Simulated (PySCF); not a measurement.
Isomers of C6H7FO. The calculation used TDDFT CAM-B3LYP/def2-SVPD, vertical, gas phase, core orbitals frozen in the response (PySCF). Geometries: GFN2-xTB; one conformer of each isolated species. Triplets are in the Tamm–Dancoff approximation. 'Strongest' means the level of largest summed f among the lowest 8 singlets; it needn't be the same kind of state in each.

Task: Rank by computed lowest singlet excitation energy, lowest first.
A. `C=C(C)CC(F)=C=O`
B. `C[C@]1(F)CC=CC1=O`
C. `CC#CC(=O)[C@H](C)F`
D. `C=C[C@H]1COC=C1F`
E. `C=CC1(C(=O)F)CC1`

Result: A (2.55 eV), B (3.79 eV), C (4.04 eV), D (5.70 eV), E (6.11 eV).

| SMILES | S1 (eV) | LUMO (eV) | f (S1) | f (strongest) | T1 (eV) | S1 mainly |
| --- | --- | --- | --- | --- | --- | --- |
| C=C(C)CC(F)=C=O | 2.55 | -0.86 | 0.001 | 0.13 | 2.09 | H→L (94%) |
| C[C@]1(F)CC=CC1=O | 3.79 | -0.73 | 0.001 | 0.27 | 3.31 | H→L (94%) |
| CC#CC(=O)[C@H](C)F | 4.04 | -0.71 | 0.000 | 0.17 | 3.52 | H→L (92%) |
| C=C[C@H]1COC=C1F | 5.70 | 0.94 | 0.077 | 0.31 | 3.94 | H→L (95%) |
| C=CC1(C(=O)F)CC1 | 6.11 | 0.48 | 0.001 | 0.34 | 4.21 | H-1→L (69%) |

H and L stand for HOMO and LUMO.

- `C=C(C)CC(F)=C=O`: Löwdin shares by element: HOMO carbon 50% or more, oxygen 20%, fluorine 11% (atoms not listed hold the other 18%); LUMO carbon 51% or more, oxygen 31%, fluorine 8%.
- `C[C@]1(F)CC=CC1=O`: Löwdin shares by element: HOMO oxygen 52%, carbon 34% or more; LUMO carbon 62% or more, oxygen 21% (atoms not listed hold the other 17%).
- `CC#CC(=O)[C@H](C)F`: Löwdin shares by element: HOMO oxygen 56%, carbon 28% or more (atoms not listed hold the other 17%); LUMO carbon 57% or more, oxygen 26% (atoms not listed hold the other 17%).
- `C=C[C@H]1COC=C1F`: Löwdin shares by element: HOMO carbon 47% or more, oxygen 28%, fluorine 10% (atoms not listed hold the other 15%); LUMO carbon 68% or more (atoms not listed hold the other 32%).
- `C=CC1(C(=O)F)CC1`: Löwdin shares by element: HOMO carbon 78% or more (atoms not listed hold the other 21%); LUMO carbon 44% or more, oxygen 24% (atoms not listed hold the other 32%).

Time and hardware: 5 timed runs behind this (TDDFT CAM-B3LYP/def2-SVPD; inputs of 15 atoms) took 47 s to 2 min of wall time each (median 62 s), on one thread of Arm Neoverse V1 or Arm Neoverse V2 (where recorded). Some hosts were shared with other jobs, which can slow a run.
